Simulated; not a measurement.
`O[SiH](O)/C=C/[SiH3]` + `COB(N)O` → `COB(N)O[SiH3]` + `C=C[SiH](O)O`  (ligand exchange at the Si–C bond)

Computed with an electronic-structure code on PBE0-D4/def2-TZVP structures; ΔE is electronic, products minus reactants. CCSD(T)/CBS adds triple-zeta CCSD(T) − MP2 to the extrapolated MP2 energy (def2 sets, frozen cores). One conformer a species, not always the lowest.

`O[SiH](O)/C=C/[SiH3]`:

```xyz
14

O     0.812   -0.995    2.596
Si   -0.450   -0.519    1.664
O    -0.961    1.004    2.021
C     0.181   -0.535   -0.074
C     0.001    0.490   -0.915
Si    0.625    0.509   -2.670
H     0.666   -1.107    3.536
H    -1.607   -1.438    1.874
H    -1.837    1.094    2.396
H     0.719   -1.416   -0.426
H    -0.530    1.366   -0.542
H    -0.504    0.687   -3.625
H     1.314   -0.777   -2.955
H     1.572    1.637   -2.880
```

`COB(N)O`:

Z-matrix (Å, degrees):
```
C
O 1 1.404
H 1 1.096 2 111.6
H 1 1.096 2 111.6 3 122.0
H 1 1.091 2 108.2 3 -119.0
B 2 1.375 1 120.9 3 -61.1
O 6 1.372 2 117.8 1 -180.0
N 6 1.409 2 123.5 1 0.0
H 7 0.959 6 111.1 2 0.0
H 8 1.003 6 121.1 2 -180.0
H 8 1.002 6 124.4 2 0.0
```

`COB(N)O[SiH3]`:

Cartesian coordinates in Å:
```
C -0.480 2.201 -0.741
O 0.698 1.429 -0.697
B 0.672 0.152 -0.213
N 1.881 -0.571 -0.186
O -0.520 -0.381 0.227
Si -1.024 -1.777 0.910
H -0.225 3.168 -1.176
H -0.893 2.360 0.259
H -1.249 1.726 -1.358
H 2.737 -0.167 -0.518
H 1.957 -1.518 0.133
H 0.057 -2.804 0.894
H -1.424 -1.527 2.318
H -2.189 -2.291 0.148
```

`C=C[SiH](O)O`:

Z-matrix (Å, degrees):
```
Si
C 1 1.850
O 1 1.645 2 111.7
O 1 1.645 2 105.0 3 122.8
H 1 1.482 2 113.5 3 -116.0
C 2 1.331 1 123.3 3 -125.4
H 2 1.089 1 118.4 3 54.2
H 3 0.959 1 116.8 2 49.8
H 4 0.958 1 117.3 2 173.4
H 6 1.087 2 122.2 1 179.5
H 6 1.086 2 121.3 1 -0.5
```

```json
{"species": "`O[SiH](O)/C=C/[SiH3]`", "HF/def2-QZVPP energy (Eh)": "-808.22891"}
{"species": "`COB(N)O`", "HF/def2-QZVPP energy (Eh)": "-270.50116"}
{"species": "`COB(N)O[SiH3]`", "HF/def2-QZVPP energy (Eh)": "-560.66006"}
{"species": "`C=C[SiH](O)O`", "HF/def2-QZVPP energy (Eh)": "-518.11406"}
```

Task: Work out ΔE.

Result: ΔE = (-560.66006) + (-518.11406) − (-808.22891) − (-270.50116) = -0.04405 Eh = -115.7 kJ/mol. CCSD(T)/CBS gives -94.7 kJ/mol.

Largest T1 diagnostic among the species: 0.012.

From PBE to PBE0 (25 % exact exchange), in def2-TZVPP and without D4, ΔE moves by −5.6 kJ/mol. In def2-TZVPP, CCSD(T) changes the Hartree–Fock value by +19.6 kJ/mol (the triples alone add +2.9 kJ/mol) and MP2 changes it by +19.0 kJ/mol.

Wall times of runs on species here (11 to 14 atoms): PBE0-D4/def2-TZVPP single point (4 runs), 2 to 29 s each on 2 to 4 threads, plus one NVIDIA H100 GPU for 2 of the runs; MP2/def2-QZVPP single point (4 runs), 13 to 24 s each on 2 to 4 threads, plus one NVIDIA H100 GPU for 2 of the runs; PBE0-D4/def2-TZVP relaxation (4 runs), 19 s to 3 min each on 2 to 4 threads, plus one NVIDIA H100 GPU for 2 of the runs; CCSD(T)/def2-TZVPP single point (4 runs), 6.5 s to 2.3 min each on 2 to 4 threads, plus one NVIDIA H100 GPU for 2 of the runs; PBE0-D4/def2-TZVP vibrational analysis (2 runs), 1.9 to 2.1 min each on 4 threads. They ran on AMD EPYC 7R13 or Arm Neoverse V2 (where recorded). Some hosts and some GPUs were shared, so the times are rough. The program was a development build.
